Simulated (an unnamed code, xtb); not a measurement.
**Two isomers of CBFO**

Structure a is `F[B-]1=[C+]O1`, a singlet and structure b is the triplet with the links of `O=C=BF`. Both are isolated molecules in the gas phase, relaxed with PBE0-D4/def2-TZVP.

a (Å):

```
atom    x (Å)    y (Å)    z (Å)
   C   0.2326  -0.9007  -2.3653
   B  -0.6190   0.3523  -2.2640
   F  -1.4628   1.3342  -2.3632
   O   0.4178   0.0800  -1.4248
```

b (Å):

```xyz
4

C    -0.4974   -0.5037   -2.0399
B    -0.2584    0.8443   -2.2895
F     0.1933    2.0572   -2.2007
O    -0.8076   -1.6348   -1.9757
```

Task: Which of the two would you expect CCSD(T)/def2-TZVPP electronic energies to favour?

Result: Structure b; the calculation gives E(b) − E(a) = −1.08 kcal/mol.

Level by level:

| level | geometry | E(b) − E(a) (kcal/mol) | departure from the last row (kcal/mol) | job, with rough time for the two |
| --- | --- | --- | --- | --- |
| PBE0-D4/def2-TZVP | PBE0-D4/def2-TZVP | −12.80 | −11.72 | optimisation, 22 s |
| HF/def2-TZVPP | PBE0-D4/def2-TZVP | −12.65 | −11.57 | part of the CCSD(T) run |
| MP2/def2-TZVPP | PBE0-D4/def2-TZVP | −2.52 | −1.44 | part of the CCSD(T) run |
| CCSD(T)/def2-TZVPP | PBE0-D4/def2-TZVP | −1.08 |  | single point, 17 s |

As drawn, b has 1 C=O in place of 1 C–O, 1 B–O. Structure a has a 3-membered ring, b no ring.

None of the levels shown reverses the order. The largest departure from CCSD(T)/def2-TZVPP is that of PBE0-D4/def2-TZVP, 11.72 kcal/mol. Levels run at GFN2-xTB geometries aren't shown. The triplet state of b needn't be its ground state.

With harmonic frequencies from PBE0-D4/def2-TZVP (ideal gas, rigid rotor, one conformer each, 298.15 K, 1 atm): the zero-point term adds −0.35 kcal/mol; ΔH is −0.95 and ΔG −1.88 kcal/mol.

Open shells are spin-unrestricted. The correlated steps freeze 4 core orbitals. ΔG holds the spin degeneracy. Programs: unnamed code; the last row on 2 threads of Arm Neoverse V2 on a shared host.

Run times: inputs of 4 atoms, on 2 threads of Arm Neoverse V2. The machines were shared, and the unnamed code was a development build.
